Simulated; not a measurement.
BClH$_{6}$Si$_{2}$ (`B[SiH2][SiH2]Cl`). The species carries charge 0 and has multiplicity 1.

```
atom   x (Å)   y (Å)   z (Å)
  B1   0.561   1.324  -0.635
 Si2  -0.852   0.589   0.623
 Si3  -0.011  -1.528   0.161
 Cl4   1.721  -0.636  -0.729
  H5   1.434   2.027  -0.221
  H6   0.270   1.401  -1.792
  H7  -2.283   0.729   0.243
  H8  -0.710   0.881   2.076
  H9   0.506  -2.458   1.197
 H10  -0.636  -2.327  -0.923
```

Question: List the harmonic frequencies (cm⁻¹, unscaled) at PBE0-D4/def2-TZVP. (An estimate is asked.)

Answer: The calculation gave: 36, 120, 249, 360, 395, 445, 458, 587, 603, 649, 672, 697, 745, 778, 930, 939, 953, 1132, 2210, 2219, 2222, 2238, 2577, 2667.

Question: Is this a minimum?

Answer: Yes, all 24 modes are real.

Question: Give the ideal-gas thermochemistry at 298.15 K and 1 bar (rigid rotor, harmonic oscillator; point group C1, symmetry number 1).

Answer: Zero-point energy 148.8 kJ/mol; H(298) − E = 170.0 kJ/mol; entropy 350.8 J/(mol·K), of which translation 167.3, rotation 113.0, vibration 70.4; G(298) − E = 65.4 kJ/mol. Modes under 100 cm⁻¹ are hindered rotations or soft bends, so the harmonic entropy is rough.

Question: Rotational constants (cm⁻¹)?

Answer: 0.1515, 0.09346, 0.06182.

Wall-clock times of runs on this molecule (10 atoms): PBE0-D4/def2-TZVP relaxation, 78 s; PBE0-D4/def2-TZVP vibrational analysis, 3.5 min. They ran on 2 threads of Arm Neoverse V1. The hosts were shared, and the program was a development build.
